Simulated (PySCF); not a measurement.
# Working out the ionisation energy of Rn²⁺

Rn²⁺ [Xe] 4f14 5d10 6s2 6p4 (3P) → Rn³⁺ [Xe] 4f14 5d10 6s2 6p3 (4S). Computed with PySCF 2.14 in aug-cc-pVTZ-PP with ECP60MDF (6s5p4d2f, 55 functions), with a scalar-relativistic core potential. Frozen: 5s2 5p6 5d10. Energies in hartree (1 hartree = 27.21139 eV):

```csv
part,Rn²⁺ (lower),Rn³⁺ (upper)
UHF,-286.454365,-285.442946
MP2 opposite-spin,-0.059045,-0.039040
MP2 same-spin,-0.017247,-0.014661
```

Question: What does Hartree-Fock give?

Answer: (-285.442946) − (-286.454365) = 1.011419 hartree = 27.522 eV.

Question: What do MP2 and SCS-MP2 (6/5 opposite-spin, 1/3 same-spin) give?

Answer: The opposite-spin parts differ by 0.544 eV and the same-spin parts by 0.070 eV. MP2: 27.522 + (0.544) + (0.070) = 28.136 eV. SCS-MP2: 27.522 + 1.2 × (0.544) + (0.070)/3 = 28.198 eV.

Reference: 29.4 ± 1 eV (semi-empirical (NIST evaluation); NIST Atomic Spectra Database, ionization energies), between the lowest levels; spin-orbit coupling is absent from the calculation.

What remains against the reference includes basis incompleteness, the frozen core and correlation beyond second order.
